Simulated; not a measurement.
Pu76+, 18 electrons, occupied as [Ar].

Calculated with a radial shooting solver on a logarithmic mesh with Libxc functionals: Dirac Kohn-Sham, PBE, spin-unpolarised, spherical densities, finite nucleus; Fermi nuclear charge, rms radius 5.8948 fm.

Energy parts (eV):
| part | energy |
|---|---|
| total | -612132.37 |
| kinetic | 795696.31 |
| electron-nucleus | -1457016.56 |
| Hartree | 56003.66 |
| exchange-correlation | -6815.78 |

Orbitals (lengths in bohr, moments of r in powers of bohr):
| orbital | occ. | eigenvalue (eV) | <r^2> |
|---|---|---|---|
| 1s1/2 | 2 | -128608.5 | 0.0002465 |
| 2s1/2 | 2 | -29502.19 | 0.003559 |
| 2p1/2 | 2 | -28790.47 | 0.002434 |
| 2p3/2 | 4 | -24464.83 | 0.003549 |
| 3s1/2 | 2 | -11589.79 | 0.02088 |
| 3p1/2 | 2 | -11317.24 | 0.01842 |
| 3p3/2 | 4 | -10165.18 | 0.02311 |
| 3d3/2 | 0 | -9813.581 | 0.01668 |
| 3d5/2 | 0 | -9566.509 | 0.01788 |
| 4s1/2 | 0 | -6070.961 | 0.07402 |

The highest occupied level is 3p3/2 at -10165.2 eV. The density falls to 0.001 e/bohr^3 at r = 0.45 bohr. Summed over all electrons, <r^2> = 0.1977 bohr^2, which gives a Langevin (diamagnetic) susceptibility term of -0.157 x 10^-6 cm^3/mol. The electron density at the nucleus is 7.202e+06 e/bohr^3. For comparison, the ionisation energy in NIST's Atomic Spectra Database is 10230 eV (theoretical). In exact Kohn-Sham theory the highest level is minus the ionisation energy; the functional's error, spin-orbit coupling or QED terms that a run lacks, the filling of open shells and the uncertainty of a tabulated value can all part the two.

The calculation behind this took 0.07 s on one thread (processor not recorded).
